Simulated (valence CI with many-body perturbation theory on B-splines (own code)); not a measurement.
## Fl⁴⁸⁺: electric-dipole lines

Computed by configuration interaction combined with many-body perturbation theory (CI+MBPT): six valence electrons over a frozen Dirac-Fock core [Kr] 4d10 4f14, a basis of 9 s, 9 p, 8 d, 6 f, 3 g, 1 h functions for each j, with the one-electron correlation potential Σ1, the two-electron term Σ2, the three-electron term Σ3, Breit, model QED; selected CI, second order for the rest, scaled by the run's own slope (own B-spline code, finite nucleus).

The last digits are not significant, and no measured levels were compared; by estimate large intervals hold to a few tenths of a per cent, small ones and those within an open d or f shell to about a per cent. The list stops below the first excitations out of the core. The start configuration was taken from a lighter ion of the sequence.

Lines 1 to 27 of 27 in falling wavelength, among levels below 385.43 eV, chosen from the strongest by gf and those to the six lowest levels. Wavelengths and rates use the calculated energies. Electric multipoles are in the length gauge with retardation, E1 and E2 with the static RPA response of the core. Weak lines are less certain than strong ones. Lines between different terms over intervals too small for the method are left out, as are lines whose strength nearly cancels. The highest levels of a list are the least certain.

Levels are named by their leading jj configuration (3d3/2^4 stands for four electrons in 3d with j = 3/2), which in mixed levels can hold well under half, so a name can repeat and another be missing.

| λ vac (nm) | Upper | Lower | A (s⁻¹) | S (a.u.) |
| --- | --- | --- | --- | --- |
| 21.66 | (5s^2 5p1/2 5p3/2^3) J=1 | (5s^2 5p1/2^2 5p3/2 5d5/2) J=1 | 8.56e+04 | 1.29e-06 |
| 20.41 | (5s^2 5p1/2 5p3/2^3) J=2 | (5s^2 5p1/2^2 5p3/2 5d5/2) J=1 | 9.60e+05 | 2.01e-05 |
| 19.35 | (5s^2 5p1/2 5p3/2^3) J=2 | (5s^2 5p1/2^2 5p3/2 5d5/2) J=3 | 2.47e+05 | 4.42e-06 |
| 17.84 | (5s^2 5p1/2 5p3/2^3) J=1 | (5s^2 5p1/2^2 5p3/2 5d5/2) J=2 | 2.29e+06 | 1.92e-05 |
| 16.98 | (5s^2 5p1/2 5p3/2^3) J=2 | (5s^2 5p1/2^2 5p3/2 5d5/2) J=2 | 4.58e+06 | 5.54e-05 |
| 11.16 | (5s^2 5p1/2^2 5d3/2^2) J=2 | (5s^2 5p1/2^2 5p3/2 5d5/2) J=1 | 1.46e+08 | 5.02e-04 |
| 10.84 | (5s^2 5p1/2^2 5d3/2^2) J=2 | (5s^2 5p1/2^2 5p3/2 5d5/2) J=3 | 9.65e+07 | 3.03e-04 |
| 10.41 | (5s^2 5p1/2^2 5d3/2^2) J=0 | (5s^2 5p1/2^2 5p3/2 5d5/2) J=1 | 7.26e+07 | 4.04e-05 |
| 10.29 | (5s^2 5p1/2 5p3/2^3) J=1 | (5s^2 5p1/2^2 5p3/2 5d3/2) J=1 | 1.49e+05 | 2.41e-07 |
| 10.20 | (5s^2 5p1/2 5p3/2^3) J=1 | (5s^2 5p1/2^2 5p3/2 5d3/2) J=0 | 2.58e+06 | 4.06e-06 |
| 10.05 | (5s^2 5p1/2^2 5d3/2^2) J=2 | (5s^2 5p1/2^2 5p3/2 5d5/2) J=2 | 1.33e+07 | 3.34e-05 |
| 10.02 | (5s^2 5p1/2 5p3/2^3) J=2 | (5s^2 5p1/2^2 5p3/2 5d3/2) J=3 | 5.96e+06 | 1.48e-05 |
| 10.00 | (5s^2 5p1/2 5p3/2^3) J=1 | (5s^2 5p1/2^2 5p3/2 5d3/2) J=2 | 4.05e+06 | 6.01e-06 |
| 10.00 | (5s^2 5p1/2 5p3/2^3) J=2 | (5s^2 5p1/2^2 5p3/2 5d3/2) J=1 | 5.17e+06 | 1.28e-05 |
| 9.729 | (5s^2 5p1/2 5p3/2^3) J=2 | (5s^2 5p1/2^2 5p3/2 5d3/2) J=2 | 1.62e+05 | 3.68e-07 |
| 7.279 | (5s^2 5p1/2^2 5p3/2 5d3/2) J=1 | (5s^2 5p1/2^2 5p3/2^2) J=0 | 2.68e+10 | 1.53e-02 |
| 7.124 | (5s^2 5p1/2^2 5d3/2^2) J=2 | (5s^2 5p1/2^2 5p3/2 5d3/2) J=3 | 3.17e+10 | 2.83e-02 |
| 7.114 | (5s^2 5p1/2^2 5d3/2^2) J=2 | (5s^2 5p1/2^2 5p3/2 5d3/2) J=1 | 4.04e+10 | 3.59e-02 |
| 7.089 | (5s^2 5p1/2^2 5p3/2 5d3/2) J=2 | (5s^2 5p1/2^2 5p3/2^2) J=2 | 3.96e+10 | 3.48e-02 |
| 6.974 | (5s^2 5p1/2^2 5d3/2^2) J=2 | (5s^2 5p1/2^2 5p3/2 5d3/2) J=2 | 4.29e+10 | 3.59e-02 |
| 6.950 | (5s^2 5p1/2^2 5p3/2 5d3/2) J=1 | (5s^2 5p1/2^2 5p3/2^2) J=2 | 7.15e+10 | 3.56e-02 |
| 6.940 | (5s^2 5p1/2^2 5p3/2 5d3/2) J=3 | (5s^2 5p1/2^2 5p3/2^2) J=2 | 8.98e+09 | 1.04e-02 |
| 6.801 | (5s^2 5p1/2^2 5d3/2^2) J=0 | (5s^2 5p1/2^2 5p3/2 5d3/2) J=1 | 1.44e+11 | 2.24e-02 |
| 5.406 | (5s^2 5p1/2^2 5p3/2 5d5/2) J=2 | (5s^2 5p1/2^2 5p3/2^2) J=2 | 6.11e+11 | 2.38e-01 |
| 5.309 | (5s^2 5p1/2^2 5p3/2 5d5/2) J=1 | (5s^2 5p1/2^2 5p3/2^2) J=0 | 9.52e+11 | 2.11e-01 |
| 5.204 | (5s^2 5p1/2^2 5p3/2 5d5/2) J=3 | (5s^2 5p1/2^2 5p3/2^2) J=2 | 1.71e+12 | 8.33e-01 |
| 5.132 | (5s^2 5p1/2^2 5p3/2 5d5/2) J=1 | (5s^2 5p1/2^2 5p3/2^2) J=2 | 1.01e+11 | 2.02e-02 |

Timing: the run behind this took 8.3 min of wall time on one thread of Intel Xeon at 2.3 GHz. The host was shared with other jobs, which can slow a run.
